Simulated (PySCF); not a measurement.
**Spin-orbit coupling and the fourth ionisation energy along group 16**

Two-component X2C-1e calculated with PySCF 2.14: MP2 on generalised Hartree-Fock spinors (GMP2), with spin-orbit coupling off and on (screened by Boettger's factors); no Breit or QED terms. Values in eV; the references (NIST) lie between the lowest levels. Elements whose determinants are no pure J levels are left out.

| element | configurations | spin-free | with spin-orbit | shift | reference |
| --- | --- | --- | --- | --- | --- |
| O (x2c-QZVPPall-2c, 1s2 frozen) | [He] 2s2 2p1 → [He] 2s2 | 77.517 | 77.548 | 0.031 | 77.413 |
| S (x2c-QZVPPall-2c, [Ne] frozen) | [Ne] 3s2 3p1 → [Ne] 3s2 | 46.991 | 47.068 | 0.077 | 47.222 ± 0.012 (s) |
| Se (x2c-QZVPPall-2c, [Ne] frozen) | [Ar] 3d10 4s2 4p1 → [Ar] 3d10 4s2 | 42.460 | 42.840 | 0.380 | 42.947 |
| Te (x2c-QZVPPall-2c, [Ar] 3d10 frozen) | [Kr] 4d10 5s2 5p1 → [Kr] 4d10 5s2 | 36.682 | 37.488 | 0.806 | 37.416 |
| Po (x2c-QZVPPall-2c, [Kr] 4d10 4f14 frozen) | [Xe] 4f14 5d10 6s2 6p1 → [Xe] 4f14 5d10 6s2 | 34.753 | 37.280 | 2.527 | 36 ± 1.7 (t) |

The largest shift is at Po, 2.527 eV, where spin-orbit coupling lowers the species with more electrons by more than the one with fewer (starting occupations 6p1/2^1 and closed).

What remains against the references is mostly the basis and correlation beyond MP2. References marked (s) are semi-empirical, (t) theoretical.
